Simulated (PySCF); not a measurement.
**A survey of 15N NMR shifts**

PySCF 2.14 calculation with GFN2-xTB structure and shielding tensors at PBE0/pcSseg-1 (GIAO); non-relativistic Hamiltonian, in vacuum, one conformer, rapidly exchanging positions averaged.

Shieldings were converted by a linear fit to measured shifts: 15N: δ = -148.07 − 0.921σ (rms 6.3 ppm, 71 shifts vs CH3NO2, solution or neat liquid). A few per cent of atoms miss by over 2 rms, more outside the fitted compound classes.

Question: Give the 15N shifts of `Cn1nc(F)c(C#N)n1`, `C=C/N=C(\C)CCF`.

Answer: 
```csv
compound,environment,δ (ppm)
[CH3:1][n:2]1[n:3][c:4]([F:5])[c:6]([C:7]#[N:8])[n:9]1,N9: pyridine-type nitrogen of an azole,-40.7
[CH3:1][n:2]1[n:3][c:4]([F:5])[c:6]([C:7]#[N:8])[n:9]1,N3: pyridine-type nitrogen of an azole,-84.8
[CH3:1][n:2]1[n:3][c:4]([F:5])[c:6]([C:7]#[N:8])[n:9]1,N8: nitrile nitrogen,-88.1
[CH3:1][n:2]1[n:3][c:4]([F:5])[c:6]([C:7]#[N:8])[n:9]1,N2: pyrrole-type ring nitrogen,-159.6
C=C/N=C(\C)CCF,imine nitrogen,-47.4
```

Question: Order these by 15N shift, lowest first.
A. CNC(=O)C(F)(F)F
B. C=NCOC(F)(F)F
C. CC[C@@H](C)[C@@H](F)C#N
D. F[C@@H]1CCN[Si@@H]1[C@H]1C[C@@H]1F

Answer: D (-367.4 ppm, nitrogen bonded to C, Si, H, in a 5-membered ring), A (-286.0 ppm, amide-type nitrogen), C (-101.7 ppm, nitrile nitrogen), B (-40.4 ppm, imine nitrogen).

Cost: 6 timed runs behind this (PBE0/pcSseg-1 NMR shielding; inputs of 12 to 21 atoms) took 17 to 58 s of wall time each (median 42 s), on one thread of Arm Neoverse V1 or Intel Xeon Platinum 8259CL (where recorded). Some hosts were shared, so the times are rough.
